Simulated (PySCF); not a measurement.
ZrCp(NH2)3, C₅H₁₁N₃Zr (singlet state).
Geometry (PBE0-D3(BJ)/def2-SVP, Å), atoms numbered from 1 in this order:
```xyz
20
C5H11N3Zr angstrom
Zr    -0.0017    0.0080   -0.6679
C     -1.2226   -0.0013    1.5800
C     -0.3891    1.1471    1.5828
C      0.9554    0.7106    1.5974
C      0.9554   -0.7060    1.5859
C     -0.3920   -1.1443    1.5866
H     -2.3124    0.0007    1.5673
H     -0.7310    2.1815    1.5847
H      1.8386    1.3479    1.5977
H      1.8357   -1.3489    1.5857
H     -0.7260   -2.1807    1.5826
N      1.8658    0.0668   -1.5077
H      2.0844    0.6782   -2.2915
H      2.7306   -0.3673   -1.1955
N     -0.9769    1.5879   -1.5324
H     -1.0785    2.5506   -1.2230
H     -1.5867    1.4496   -2.3360
N     -0.8772   -1.6424   -1.5089
H     -0.4589   -2.1107   -2.3103
H     -1.6505   -2.2134   -1.1784
```

Definitions: NICS(0) = −σiso at the ring centroid; NICS(1) = −σiso and NICS(1)zz = −σzz at ±1 Å along the ring normal z. Level: GIAO B3LYP/pcSseg-1 (def2-TZVP on Zr) (PySCF, non-relativistic apart from core potentials, gas phase) on the PBE0-D3(BJ)/def2-SVP geometry, one conformer. Atoms past krypton carry core potentials. Spin–orbit coupling is left out although an atom past zinc is present.

Ring bond lengths (Å): C2–C3 1.419, C3–C4 1.414, C4–C5 1.417, C5–C6 1.417, C6–C2 1.413.

Problem. Give the NICS values of each ring in ppm.

Solution. 
```csv
ring,type,NICS(0),"NICS(1), two faces","NICS(1)zz, two faces",rms pucker (Å),"centre to ring atoms, mean (Å)"
C2–C3–C4–C5–C6,5-membered carbocycle,-17.7,-24.0 / -11.0,-24.9 / -29.8,0.00,1.20
```

Problem. What can be read from them?

Solution. 
- C2–C3–C4–C5–C6: mean NICS(1)zz -27.4 ppm, shielded. C2, C3, C4, C5, C6 have four or more neighbours, and the NICS criterion for π rings isn't applied. The two faces differ by 4.9 ppm, so no symmetry operation interchanges them.

Problem. At the first NICS(1) probe listed for ring C2–C3–C4–C5–C6, 1 Å off the ring, what do the in-plane components average?

Solution. The isotropic value is a third of the trace: (3 × -24.0 − (-24.9))/2 = -23.6 ppm.

Problem. List the ring angles.

Solution. 
- C2–C3–C4–C5–C6: C2 108.0°, C3 108.0°, C4 108.0°, C5 108.0°, C6 108.0°; sum 540.0° against 540° for a flat convex ring.

Problem. What are the shieldings of the ring atoms and their hydrogens in the same run (means over atoms taken as equivalent)?

Solution. 
```
  atoms                     environment  σ isotropic (ppm)
C2 (×5)  carbon bonded to 2 C, Zr and H               64.8
H7 (×5)              hydrogen on carbon              25.27
```

Problem. How do the values depend on the level or the medium?

Solution. 
```tsv
level	NICS(0), C2–C3–C4–C5–C6	mean NICS(1)zz, C2–C3–C4–C5–C6
B3LYP/pcSseg-1 (def2-TZVP on Zr), gas	-17.7	-27.4
PBE0/pcSseg-1 (def2-TZVP on Zr), gas	-18.0	-28.3
```

The geometry is the same throughout.

The run took 56 s wall on one thread, Arm Neoverse V1 (aarch64) (shared host), and the process peaked at 1.2 GiB of memory. This is the whole shielding run at B3LYP/pcSseg-1 (def2-TZVP on Zr), SCF included.
